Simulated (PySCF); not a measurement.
## A survey of 31P NMR shifts

- geometry from GFN2-xTB
- PBE0/pcSseg-1 with gauge-including orbitals
- program: PySCF
- relativity neglected, one computed conformer, averaged over atoms made equivalent by symmetry, fast rotation or ring inversion, in vacuum

Shieldings were converted by a linear fit to measured shifts: 31P (scatter 18.1 ppm rms vs H3PO4, solution or neat liquid). A few per cent of atoms miss by over 2 rms, more outside the fitted compound classes.

Q: Give the 31P shifts of `C[P@]1(=O)C=C(C(F)(F)F)CC1`, `CC(C)[P@]1(=O)C=C1C(F)(F)F`.

A: 
```json
{"compound": "C[P@]1(=O)C=C(C(F)(F)F)CC1", "environment": "phosphorus bonded to 3 C, O, in a 5-membered ring", "δ (ppm)": "37.3"}
{"compound": "CC(C)[P@]1(=O)C=C1C(F)(F)F", "environment": "phosphorus bonded to 3 C, O, in a 3-membered ring", "δ (ppm)": "-51.4"}
```

Q: Order these by 31P shift, lowest first.
A. C=C/C=P/C1CCC1
B. O=P1(C(F)=C(F)F)CCCC1
C. C/C=C\P1CC=CC1

A: C (-50.1 ppm, phosphorus bonded to 3 C, in a 5-membered ring), B (34.1 ppm, phosphorus bonded to 3 C, O, in a 5-membered ring), A (310.0 ppm, phosphorus bonded to 2 C).

Cost: 5 timed runs behind this (PBE0/pcSseg-1 NMR shielding; inputs of 19 atoms) needed 32 s to 3.2 min of wall time each (median 92 s), on one thread of Arm Neoverse V1 (where recorded). Some hosts were shared with other jobs, which can slow a run.
